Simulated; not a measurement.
Values are calculated unless marked as measured or tabulated.
At XXVII, configuration [Kr] 4d10 4f13 (the NIST ground configuration).

Level of theory: scalar-relativistic Kohn-Sham, exchange-only LDA, spin-polarised, spherical densities, point nucleus; open shells are filled with parallel spins first (spin-orbit coupling, left out, can overturn this in heavy ions) (a radial shooting solver on a logarithmic mesh with Libxc functionals).

Energy parts (hartree):
total: -22554.2645
kinetic: 25817.9648
electron-nucleus: -54975.3092
Hartree: 6967.6497
exchange: -364.5698

Orbitals (lengths in bohr, moments of r in powers of bohr; r(90%) holds 90 % of the orbital's charge):
orbital	occ.	eigenvalue (hartree)	r(90%)	<r^2>
1s down	1	-3550.139	0.0281	0.0003251
1s up	1	-3550.139	0.0281	0.0003251
2s up	1	-665.3031	0.100	0.004908
2s down	1	-665.3007	0.100	0.004908
2p up	3	-569.8790	0.0961	0.004235
2p down	3	-569.8770	0.0961	0.004235
3s up	1	-181.7850	0.243	0.03145
3s down	1	-181.7449	0.243	0.03144
3p up	3	-154.7062	0.252	0.03285
3p down	3	-154.6651	0.252	0.03284
3d up	5	-128.4316	0.236	0.02719
3d down	5	-128.3992	0.236	0.02718
4s up	1	-61.74705	0.514	0.1457
4s down	1	-61.68600	0.514	0.1457
4p up	3	-52.74976	0.552	0.1658
4p down	3	-52.69167	0.552	0.1659
4d up	5	-42.79029	0.584	0.1794
4d down	5	-42.73346	0.584	0.1795
4f up	7	-31.93708	0.603	0.1778
4f down	6	-31.87574	0.603	0.1781
5s up	0	-29.02420	0.973	0.5432
5s down	0	-28.99297	0.974	0.5438
5p up	0	-25.74551	1.05	0.6286
5p down	0	-25.71761	1.05	0.6294

The highest occupied level is 4f down at -867.38 eV. Summed over all electrons, <r^2> = 5.962 bohr^2, which gives a Langevin (diamagnetic) susceptibility term of -4.72 x 10^-6 cm^3/mol. The density falls to 0.001 e/bohr^3 at r = 1.27 bohr. For comparison, the ionisation energy in NIST's Atomic Spectra Database is 860 eV (theoretical). In exact Kohn-Sham theory the highest level is minus the ionisation energy, but local and semilocal functionals leave it too shallow, through self-interaction and a potential that decays too fast; potentials with the right tail come closer. Spin moment in Bohr magnetons: 1.

The calculation behind this took 0.25 s on one thread (processor not recorded).
